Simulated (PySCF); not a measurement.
Choosing a molecule for a target property.

All species are isolated and taken at one optimised geometry, non-relativistic unless stated. Electronic properties by PySCF.

Dipoles, sizes and rotational constants follow the conformer. The torsions of the flexible species, by atom-mapped SMILES:
- `[CH3:1]/[C:2](=[N:3]/[NH2:4])[CH:5]1[CH2:6][CH2:7]1`: C1–C2–C5–C6 61°, H–N4–N3–C2 159°, H–N4–N3–C2 28°
- `[NH2:1][C:2](=[O:3])[CH2:4][CH2:5][C:6]([F:7])([F:8])[F:9]`: N1–C2–C4–C5 175°, C2–C4–C5–C6 176°, C4–C5–C6–F7 178°, H–N1–C2–O3 -1°, H–N1–C2–O3 -179°
- `[CH3:1][CH2:2][P:3](=[O:4])([OH:5])[CH2:6][CH3:7]`: C1–C2–P3–O4 65°, C2–P3–C6–C7 -54°, H–O5–P3–C2 -126°
- `[SiH3:1][CH2:2][SiH2:3][CH2:4][SiH3:5]`: Si1–C2–Si3–C4 -177°, C2–Si3–C4–Si5 51°

The conformers of `N[C@H]1CC=NCC1` aren't listed.

**Question.** Wanted: HOMO energy below -8 eV (B3LYP/def2-SVPD) and lowest triplet excitation (Tamm–Dancoff) above 5 eV (TDA B3LYP/def2-SVPD), at GFN2-xTB geometries. Which candidate meets both?
A. `C/C(=N/N)C1CC1`
B. `[SiH3]C[SiH2]C[SiH3]`
C. `OP(CC)(=O)CC`
D. `FC(CCC(N)=O)(F)F`
E. `N[C@H]1CC=NCC1`

**Answer.** B. Computed values:
| species | HOMO energy | lowest triplet excitation (Tamm–Dancoff) |
| --- | --- | --- |
| [SiH3]C[SiH2]C[SiH3] | -8.19 eV | 7.06 eV |
| FC(CCC(N)=O)(F)F | -7.65 eV | 5.30 eV |
| OP(CC)(=O)CC | -7.45 eV | 6.61 eV |
| N[C@H]1CC=NCC1 | -6.55 eV | 4.15 eV |
| C/C(=N/N)C1CC1 | -5.94 eV | 3.97 eV |

**Question.** Wanted: HOMO–LUMO gap below 6.2 eV (B3LYP/def2-SVPD) and lowest singlet excitation below 5.6 eV (TDDFT B3LYP/def2-SVPD), at GFN2-xTB geometries. Which candidate meets both?
A. `C1C[C@H](CC=N1)N`
B. `[SiH3]C[SiH2]C[SiH3]`
C. `NC(=O)CCC(F)(F)F`
D. `C/C(=N/N)C1CC1`

**Answer.** D. Computed values:
```
             species  HOMO–LUMO gap  lowest singlet excitation
      C/C(=N/N)C1CC1        6.15 eV                    5.44 eV
    C1C[C@H](CC=N1)N        6.32 eV                    4.87 eV
    NC(=O)CCC(F)(F)F        7.58 eV                    5.77 eV
[SiH3]C[SiH2]C[SiH3]        8.16 eV                    7.29 eV
```

Cost: 5 timed runs behind this (TDDFT B3LYP/def2-SVPD; inputs of 15 to 18 atoms) took 33 s to 1.8 min of wall time each (median 55 s), on one thread of Arm Neoverse N1 or Intel Xeon Platinum 8259CL (where recorded). Some hosts were shared, so the times are rough.
